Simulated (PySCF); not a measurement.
Isomers of C6H12OSi2, mass 156.043 u with the commonest isotopes. Method used: PBE0/pcSseg-1 in PySCF (dipole) on a GFN2-xTB geometry, gas phase. One conformer each, none proved a minimum here; rigid rotors.

Question: Order these by rotational constant C, smallest first.
A. `[CH3:1][C:2]1=[CH:3][CH2:4][C@@H:5]2[SiH2:6][O:7][SiH2:8][C@H:9]12` with C2–C3–C4–C5 -12°, C3–C4–C5–Si6 138°, C4–C5–Si6–O7 -100°, C5–Si6–O7–Si8 -5°
B. `[SiH3:1][C@:2]1([CH:3]2[CH2:4][CH2:5]2)[CH:6]=[CH:7][O:8][SiH2:9]1` with Si1–C2–C3–C4 91°
C. `[CH2:1]=[CH:2][C:3]1=[C:4]([CH2:5][CH2:6][OH:7])[SiH2:8][SiH2:9]1` with C1–C2–C3–C4 -179°, C3–C4–C5–C6 154°, C4–C5–C6–O7 53°, C5–C6–O7–H 59°

Answer: C (587.0 MHz), A (768.3 MHz), B (885.4 MHz).

Question: Order these by rotational constant B, largest first.
A. `[CH2:1]=[CH:2][CH2:3][C@:4]1([SiH3:5])[CH:6]=[CH:7][O:8][SiH2:9]1` with C1–C2–C3–C4 112°, C2–C3–C4–Si5 60°
B. `[SiH3:1][C@:2]1([CH:3]2[CH2:4][CH2:5]2)[CH:6]=[CH:7][O:8][SiH2:9]1` with Si1–C2–C3–C4 91°
C. `[CH2:1]=[CH:2][C:3]1=[C:4]([CH2:5][CH2:6][OH:7])[SiH2:8][SiH2:9]1` with C1–C2–C3–C4 -179°, C3–C4–C5–C6 154°, C4–C5–C6–O7 53°, C5–C6–O7–H 59°
D. `[CH3:1][C:2]1=[CH:3][CH2:4][C@@H:5]2[SiH2:6][O:7][SiH2:8][C@H:9]12` with C2–C3–C4–C5 -12°, C3–C4–C5–Si6 138°, C4–C5–Si6–O7 -100°, C5–Si6–O7–Si8 -5°

Answer: B (1130 MHz), D (1061 MHz), A (909.6 MHz), C (828.0 MHz).

Question: Order these by out-of-plane moment Σ m c² = (Ia + Ib − Ic)/2, smallest first.
A. `[CH3:1][C:2]1=[CH:3][CH2:4][C@@H:5]2[SiH2:6][O:7][SiH2:8][C@H:9]12` with C2–C3–C4–C5 -12°, C3–C4–C5–Si6 138°, C4–C5–Si6–O7 -100°, C5–Si6–O7–Si8 -5°
B. `[CH2:1]=[CH:2][C:3]1=[C:4]([CH2:5][CH2:6][OH:7])[SiH2:8][SiH2:9]1` with C1–C2–C3–C4 -179°, C3–C4–C5–C6 154°, C4–C5–C6–O7 53°, C5–C6–O7–H 59°
C. `[SiH3:1][C@:2]1([CH:3]2[CH2:4][CH2:5]2)[CH:6]=[CH:7][O:8][SiH2:9]1` with Si1–C2–C3–C4 91°
D. `[CH2:1]=[CH:2][CH2:3][C@:4]1([SiH3:5])[CH:6]=[CH:7][O:8][SiH2:9]1` with C1–C2–C3–C4 112°, C2–C3–C4–Si5 60°

Answer: B (13.98 u·Å²), A (37.76 u·Å²), D (102.32 u·Å²), C (111.21 u·Å²).

```csv
SMILES,point group,Ia (u·Å²),Ib (u·Å²),Ic (u·Å²),κ,μa (D),μb (D),μc (D)
CC1=CC[C@@H]2[SiH2]O[SiH2][C@H]12,C1,257.17,476.10,657.75,-0.51,1.54,0.70,0.72
C=CC[C@]1([SiH3])C=CO[SiH2]1,C1,309.91,555.61,660.87,-0.67,0.87,0.02,0.34
C=CC1=C(CCO)[SiH2][SiH2]1,C1,278.45,610.40,860.90,-0.61,0.82,2.24,0.84
[SiH3][C@]1(C2CC2)C=CO[SiH2]1,C1,345.86,447.36,570.80,-0.15,1.24,0.01,0.46
```

Run times: 4 timed runs behind this (PBE0/pcSseg-1 NMR shielding; inputs of 21 atoms) took 46 s to 2 min of wall time each, on one thread of various Arm Neoverse and Intel Xeon processors. The hosts were shared, so the times are rough.
